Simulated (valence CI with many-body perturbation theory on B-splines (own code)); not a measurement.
## Fl LXXXIV: calculated level list

Computed by valence CI with perturbative core correlation (CI+MBPT): three valence electrons over a frozen Dirac-Fock core [Ar] 3d10, a basis of 11 s, 11 p, 10 d, 8 f, 5 g, 2 h functions for each j, with the one-electron correlation potential Σ1, the two-electron term Σ2, the three-electron term Σ3, Breit, model QED; selected CI, second order for the rest, scaled by the run's own slope (own B-spline code, finite nucleus).

No measured spectrum was set against this ion. As an estimate, large intervals hold to a few tenths of a per cent, small ones and those within an open d or f shell to about a per cent. The list stops below the first excitations out of the core. The start configuration was taken from a lighter ion of the sequence.

Levels 46 to 90 of 101, with energies above the lowest level, (4s^2 4p1/2) J=1/2. "Leading %" is the weight of the configuration and term that name the level; weights of strongly mixed levels are sums over their largest components and can fall short. In the jj column 3d3/2^4 stands for four electrons in 3d with j = 3/2. Lifetimes count E1, E2, E3, M1 and M2 decay at the calculated energies, and are blank where another channel may lead or the interval is too uncertain; long ones can be off by a factor of two.

| No. | Configuration | Term | J | E (eV) | Leading % | Leading jj | Lifetime |
| --- | --- | --- | --- | --- | --- | --- | --- |
| 46 | 4s4p4d | ⁴F° | 9/2 | 2821.7 | 100 | 4s 4p3/2 4d5/2 (100 %) | 107 ps |
| 47 | 4s4p4d | ²D° | 5/2 | 2841.9 | 45 | 4s 4p3/2 4d5/2 (100 %) | 110 fs |
| 48 | 4s4p4d | ²F° | 7/2 | 2850.5 | 49 | 4s 4p3/2 4d5/2 (99 %) | 150 fs |
| 49 | 4s4p4d | ²D° | 3/2 | 2853.5 | 46 | 4s 4p3/2 4d5/2 (99 %) | 135 fs |
| 50 | 4p²4d | ²F | 5/2 | 2862.3 | 47 | 4p1/2 4p3/2 4d3/2 (97 %) | 42.3 fs |
| 51 | 4s4p4d | ²F° | 7/2 | 2864.2 | 63 | 4s 4p3/2 4d5/2 (100 %) | 24.9 fs |
| 52 | 4p²4d | ⁴F | 3/2 | 2866.8 | 42 | 4p1/2 4p3/2 4d3/2 (100 %) | 31.2 fs |
| 53 | 4p²4d | ⁴D | 1/2 | 2867.5 | 80 | 4p1/2 4p3/2 4d3/2 (100 %) | 30.8 fs |
| 54 | 4s4p4d | ²P° | 1/2 | 2873.1 | 82 | 4s 4p3/2 4d5/2 (99 %) | 248 fs |
| 55 | 4p²4d | ²G | 7/2 | 2874.4 | 57 | 4p1/2 4p3/2 4d3/2 (99 %) | 31.8 fs |
| 56 | 4s4p4d | ²P° | 3/2 | 2879.6 | 72 | 4s 4p3/2 4d5/2 (100 %) | 24.1 fs |
| 57 | 4s4p4d | ²D° | 5/2 | 2885.0 | 60 | 4s 4p3/2 4d5/2 (99 %) | 24.4 fs |
| 58 | 4p²4d | ²D | 3/2 | 2898.3 | 41 | 4p1/2 4p3/2 4d3/2 (97 %) | 13.3 fs |
| 59 | 4p²4d | ²D | 5/2 | 2899.7 | 37 | 4p1/2 4p3/2 4d3/2 (96 %) | 14.3 fs |
| 60 | 4p²4d | ²P | 1/2 | 2901.5 | 38 | 4p1/2 4p3/2 4d3/2 (96 %) | 15.3 fs |
| 61 | 4s4d² | ⁴F | 3/2 | 2967.0 | 71 | 4s 4d3/2^2 (97 %) | 12.3 fs |
| 62 | 4s4d² | ⁴F | 5/2 | 2979.8 | 36 | 4s 4d3/2^2 (94 %) | 10.7 fs |
| 63 | 4s4d² | ⁴P | 1/2 | 2992.2 | 47 | 4s 4d3/2^2 (95 %) | 11.4 fs |
| 64 | 4p²4d | ⁴D | 7/2 | 3054.3 | 49 | 4p1/2 4p3/2 4d5/2 (99 %) | 33.1 fs |
| 65 | 4p²4d | ²G | 9/2 | 3059.7 | 63 | 4p1/2 4p3/2 4d5/2 (95 %) | 50.7 fs |
| 66 | 4p²4d | ²P | 3/2 | 3066.2 | 50 | 4p1/2 4p3/2 4d5/2 (98 %) | 35.4 fs |
| 67 | 4p²4d | ²D | 5/2 | 3068.5 | 39 | 4p1/2 4p3/2 4d5/2 (96 %) | 37.5 fs |
| 68 | 4p²4d | ⁴P | 5/2 | 3084.1 | 45 | 4p1/2 4p3/2 4d5/2 (98 %) | 32.1 fs |
| 69 | 4p²4d | ²F | 7/2 | 3085.3 | 65 | 4p1/2 4p3/2 4d5/2 (94 %) | 41.4 fs |
| 70 | 4p²4d | ²D | 3/2 | 3092.3 | 59 | 4p1/2 4p3/2 4d5/2 (96 %) | 34.8 fs |
| 71 | 4p²4d | ²P | 1/2 | 3092.5 | 52 | 4p1/2 4p3/2 4d5/2 (96 %) | 44.3 fs |
| 72 | 4s4d² | ⁴F | 7/2 | 3141.7 | 35 | 4s 4p3/2 4f5/2 (53 %) | 50.9 fs |
| 73 | 4s4d² | ⁴F | 5/2 | 3145.5 | 27 | 4s 4p3/2 4f5/2 (51 %) | 49.0 fs |
| 74 | 4s4d² | ²G | 9/2 | 3147.4 | 31 | 4s 4p3/2 4f5/2 (56 %) | 42.4 fs |
| 75 | 4s4d² | ⁴P | 3/2 | 3153.6 | 30 | 4s 4p3/2 4f5/2 (55 %) | 50.9 fs |
| 76 | 4p4d² | ⁴G° | 5/2 | 3159.7 | 50 | 4p1/2 4d3/2^2 (100 %) | 80.6 fs |
| 77 | 4s4d² | ⁴P | 3/2 | 3160.4 | 56 | 4s 4d3/2 4d5/2 (60 %) | 38.1 fs |
| 78 | 4s4p4f | ⁴D | 1/2 | 3160.5 | 100 | 4s 4p3/2 4f5/2 (100 %) | 517 fs |
| 79 | 4s4d² | ²G | 7/2 | 3161.3 | 37 | 4s 4d3/2 4d5/2 (65 %) | 22.5 fs |
| 80 | 4s4d² | ⁴F | 5/2 | 3161.7 | 23 | 4s 4d3/2 4d5/2 (54 %) | 39.5 fs |
| 81 | 4s4d² | ⁴F | 7/2 | 3163.3 | 39 | 4s 4p3/2 4f5/2 (49 %) | 37.7 fs |
| 82 | 4s4d² | ²F | 5/2 | 3169.8 | 43 | 4s 4d3/2 4d5/2 (70 %) | 21.1 fs |
| 83 | 4s4d² | ²P | 3/2 | 3177.5 | 40 | 4s 4d3/2 4d5/2 (78 %) | 21.9 fs |
| 84 | 4s4d² | ²G | 9/2 | 3181.2 | 39 | 4s 4d3/2 4d5/2 (52 %) | 36.2 fs |
| 85 | 4s4d² | ²P | 1/2 | 3183.5 | 64 | 4s 4d3/2 4d5/2 (94 %) | 18.7 fs |
| 86 | 4s4p4f | ²F | 5/2 | 3185.5 | 48 | 4s 4p3/2 4f5/2 (73 %) | 22.4 fs |
| 87 | 4s4p4f | ²D | 3/2 | 3192.1 | 61 | 4s 4p3/2 4f5/2 (86 %) | 21.6 fs |
| 88 | 4s²5s | ²S | 1/2 | 3192.2 | 99 | 4s^2 5s (99 %) | 7.86 fs |
| 89 | 4p4d² | ²P° | 1/2 | 3193.5 | 50 | 4p1/2 4d3/2^2 (100 %) | 27.0 fs |
| 90 | 4p4d² | ²D° | 3/2 | 3199.4 | 43 | 4p1/2 4d3/2^2 (100 %) | 13.3 fs |

Where two levels of one J and parity lie close, their mixing, g and order are uncertain.

A run of the calculation behind this took 86 s of wall time on one thread of Arm Neoverse V1. The host was shared, so the time is rough.
